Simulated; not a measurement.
Reactions of C₃H₇BO, SMILES `CB(C)C=O`.

Computed with an electronic-structure code on PBE0-D4/def2-TZVP structures; ΔE is electronic, products minus reactants. CCSD(T)/CBS is the MP2 limit (def2-TZVPP, def2-QZVPP) plus CCSD(T) − MP2 in def2-TZVPP, frozen cores. This one scheme is used for every species. DFT in def2-TZVPP. def2 core potentials past Kr. For Ge, Te outer-core shells are correlated without core-valence functions, which leaves a few kJ/mol of doubt a bond. Scalar relativity is left out up to krypton. One conformer a species, not always the lowest.

```json
{"reaction": "`CB(C)C=O` + `[OH][AlH][Cl]` → `C[O][AlH][Cl]` + `CBC=O`", "CCSD(T)/CBS(def2) (kcal/mol)": "?"}
{"reaction": "`CB(C)C=O` + `O[SiH3]` → `CB(C)O[SiH3]` + `C=O`", "CCSD(T)/CBS(def2) (kcal/mol)": "-33.0"}
{"reaction": "`CB(C)C=O` + `[OH][Ge][OH]` → `C[O][Ge][OH]` + `CBC=O`", "CCSD(T)/CBS(def2) (kcal/mol)": "?"}
{"reaction": "`CB(C)C=O` + H₂Te → `O=C[TeH]` + `CBC`", "CCSD(T)/CBS(def2) (kcal/mol)": "0.9"}
{"reaction": "`CB(C)C=O` + CH₃OH → `CB(C)CO` + `C=O`", "CCSD(T)/CBS(def2) (kcal/mol)": "?"}
{"reaction": "`CB(C)C=O` + H₂S → `CB(C)S` + `C=O`", "CCSD(T)/CBS(def2) (kcal/mol)": "-21.9"}
{"reaction": "`CB(C)C=O` + H₂O → `CB(O)C=O` + CH₄", "CCSD(T)/CBS(def2) (kcal/mol)": "-35.7"}
{"reaction": "`CB(C)C=O` + `SB(Cl)Cl` → `CSB(Cl)Cl` + `CBC=O`", "CCSD(T)/CBS(def2) (kcal/mol)": "13.4"}
{"reaction": "`CB(C)C=O` + H₂ → `CBC` + `C=O`", "CCSD(T)/CBS(def2) (kcal/mol)": "-3.8"}
```

(1) Fill in the missing values. (Best estimate.)

Largest T1 diagnostic: 0.016, for `O=C[TeH]`.

Answers

(1) Computed: `CB(C)C=O` + `[OH][AlH][Cl]` → `C[O][AlH][Cl]` + `CBC=O`: +27.3 kcal/mol; `CB(C)C=O` + `[OH][Ge][OH]` → `C[O][Ge][OH]` + `CBC=O`: +24.5 kcal/mol; `CB(C)C=O` + CH₃OH → `CB(C)CO` + `C=O`: -0.4 kcal/mol.

Wall-clock times of runs on species here (2 to 14 atoms): PBE0-D4/def2-TZVPP single point (22 runs), 0.05 to 8 s each; PBE0-D4/def2-TZVP vibrational analysis (20 runs), 0.15 s to 5.7 min each. They ran on 2 to 4 threads of various AMD EPYC, Arm Neoverse and Intel Xeon processors (where recorded). Some hosts were shared, and the program was a development build.
